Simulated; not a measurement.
Consider the hydrogenolysis of a C–C bond: `C=CC(=O)OCC` + H₂ → `CCOC=O` + `C=C`.

Gas-phase electronic energies from the program, PBE0-D4/def2-TZVP geometries. CCSD(T)/CBS is the MP2 limit (def2-TZVPP, def2-QZVPP) plus CCSD(T) − MP2 in def2-TZVPP, frozen cores. This one scheme is used for every species. DFT in def2-TZVPP. One conformer a species, not always the lowest.

```csv
level,ΔE (eV)
PBE0-D4,-0.19
HF/def2-TZVPP,-0.43
```

(1) What does CCSD(T)/CBS give? (An estimate is asked.)

Largest T1 diagnostic among the species: 0.014.

## Answers

(1) The calculation gave: -0.21 eV. The listed levels differ from it by 0.02, -0.22 eV.

In def2-TZVPP, CCSD(T) changes the Hartree–Fock value by +0.21 eV (the triples alone add +0.06 eV) and MP2 changes it by +0.26 eV. The D4 term adds +0.11 eV with B3LYP and +0.06 eV with PBE0; it sums over pairs of atoms, weighted by their polarisabilities, and B3LYP, whose exchange is more repulsive, gets the larger term.

B3LYP here is the variant with VWN-RPA as its local correlation; programs differ in this.

CCSD(T)/CBS has its own doubt, a few kJ/mol and more with outer-core shells, so smaller differences from it don't rank the levels.

Wall-clock times of runs on species here: PBE0-D4/def2-TZVP relaxation (4 runs), 0.15 to 21 s each. They ran on 2 to 4 threads of AMD EPYC 7R13 or Arm Neoverse V2 (where recorded), plus one NVIDIA H100 GPU for one of the runs. Some shared hosts and GPUs; development build.
